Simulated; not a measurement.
A set of 12 reactions (ligand exchange), with CCSD(T)/CBS values in kJ/mol:

| reaction | ΔE |
| --- | --- |
| `CC(F)([SiH3])Br` + `CC(=N)O` → `C/C(O)=N\[SiH3]` + `CC(F)Br` | -62.8 |
| `[SiH3]O[SiH3]` + H₂Te → `[SiH3][TeH]` + `O[SiH3]` | 43.8 |
| `NB(O)Cl` + H–F → `NB(O)F` + HCl | -38.7 |
| `[OH][AlH][CH2]O[SiH3]` + `N[SiH3]` → `[OH][AlH][NH][SiH3]` + `CO[SiH3]` | -121.5 |
| `C[CH2][Ga]([Cl])[Cl]` + `CC(C)N` → `CC(C)[NH][Ga]([Cl])[Cl]` + `CC` | -50.2 |
| `[BH2][GaH][O]CC` + H₂Se → `B[SeH]` + `CC[O][GaH2]` | -100.3 |
| `B[O][AlH][OH]` + `NC(=O)S` → `BNC(=O)S` + `[OH][AlH][OH]` | 14.3 |
| `O[Si](O)(F)[SiH2]F` + `C#CNC` → `C#CN(C)[SiH2]F` + `O[SiH](O)F` | -96.5 |
| `BO[Si](O)(O)O` + `O[SiH](S)Cl` → `BO[SiH](S)Cl` + `O[Si](O)(O)O` | -1.9 |
| `FBO[SiH3]` + `SS` → `[SiH3]SS` + `OBF` | 27.2 |
| `FB([SiH3])Br` + H–F → `FB(F)Br` + SiH₄ | -152.0 |
| `N[Si@H](F)S[Si@@H](N)O` + `N[SiH](O)F` → `N[Si@H](F)O[Si@@H](N)O` + `N[SiH](F)S` | -56.7 |

Calculated with an electronic-structure code (gas phase, PBE0-D4/def2-TZVP geometries, no zero-point term in ΔE). CCSD(T)/CBS is the MP2 limit (def2-TZVPP, def2-QZVPP) plus CCSD(T) − MP2 in def2-TZVPP, frozen cores. This one scheme is used for every species. Functionals use def2-TZVPP. B3LYP here is the variant with VWN-RPA as its local correlation; programs differ in this. def2 core potentials past Kr. For Br, Ga, Se, Te outer-core shells are correlated without core-valence functions, which leaves a few kJ/mol of doubt a bond. Scalar relativity is left out up to krypton. Each species was taken in one conformer, which may not be the lowest.

Q: Give the mean, mean absolute and largest difference (level minus CCSD(T)/CBS, kJ/mol) for: PBE-D4, r2SCAN-D4, ωB97X-V, ωB97M-V, B2PLYP, r2SCAN, B3LYP, HF/def2-TZVPP, MP2/def2-TZVPP, CCSD/def2-TZVPP, CCSD(T)/def2-TZVPP, HF/CBS(def2), MP2/CBS(def2), CCSD/CBS(def2). (An estimate is asked.)

A: the program gave:
```json
{"level": "PBE-D4", "mean": "3.9", "mean absolute": "10.0", "largest": "25.4"}
{"level": "r2SCAN-D4", "mean": "-0.3", "mean absolute": "4.7", "largest": "-10.0"}
{"level": "ωB97X-V", "mean": "0.5", "mean absolute": "3.5", "largest": "9.2"}
{"level": "ωB97M-V", "mean": "-0.2", "mean absolute": "3.2", "largest": "-12.7"}
{"level": "B2PLYP", "mean": "-2.1", "mean absolute": "5.1", "largest": "-14.1"}
{"level": "r2SCAN", "mean": "-0.4", "mean absolute": "4.9", "largest": "-11.0"}
{"level": "B3LYP", "mean": "-0.7", "mean absolute": "6.9", "largest": "-15.1"}
{"level": "HF/def2-TZVPP", "mean": "-6.3", "mean absolute": "18.2", "largest": "-35.0"}
{"level": "MP2/def2-TZVPP", "mean": "-3.4", "mean absolute": "4.8", "largest": "-12.4"}
{"level": "CCSD/def2-TZVPP", "mean": "-2.0", "mean absolute": "5.3", "largest": "-11.2"}
{"level": "CCSD(T)/def2-TZVPP", "mean": "-1.5", "mean absolute": "2.9", "largest": "-7.5"}
{"level": "HF/CBS(def2)", "mean": "-6.4", "mean absolute": "19.3", "largest": "-36.1"}
{"level": "MP2/CBS(def2)", "mean": "-1.9", "mean absolute": "4.2", "largest": "-10.2"}
{"level": "CCSD/CBS(def2)", "mean": "-0.5", "mean absolute": "2.9", "largest": "-6.8"}
```

The largest T1 diagnostic in the set is 0.016, for `BNC(=O)S` (customary mark 0.02).

CCSD(T)/CBS is a level of theory with its own doubt, and the functionals carry their triple-zeta basis error, so these figures describe this set and don't rank the functionals.

Wall times of runs on species here (2 to 15 atoms): PBE-D4/def2-TZVPP single point (47 runs), 0.2 to 13 s each on 2 to 4 threads, plus one NVIDIA H100 GPU for 4 of the runs; r2SCAN-D4/def2-TZVPP single point (47 runs), 0.5 to 12 s each on 2 to 4 threads, plus one NVIDIA H100 GPU for 4 of the runs; wB97X-V/def2-TZVPP single point (47 runs), 0.4 to 21 s each on 2 to 4 threads, plus one NVIDIA H100 GPU for 4 of the runs; MP2/def2-QZVPP single point (33 runs), 4.3 to 40 s each on 2 to 4 threads, plus one NVIDIA H100 GPU for 5 of the runs; PBE0-D4/def2-TZVP relaxation (47 runs), 0.65 s to 2.1 min each on 2 to 4 threads, plus one NVIDIA H100 GPU for 5 of the runs; PBE0-D4/def2-TZVP vibrational analysis (39 runs), 1.2 s to 4.8 min each on 2 to 4 threads, plus one NVIDIA H100 GPU for one of the runs. They ran on various AMD EPYC, Arm Neoverse and Intel Xeon processors (where recorded). Some hosts and some GPUs were shared, so the times are rough. The program was a development build.
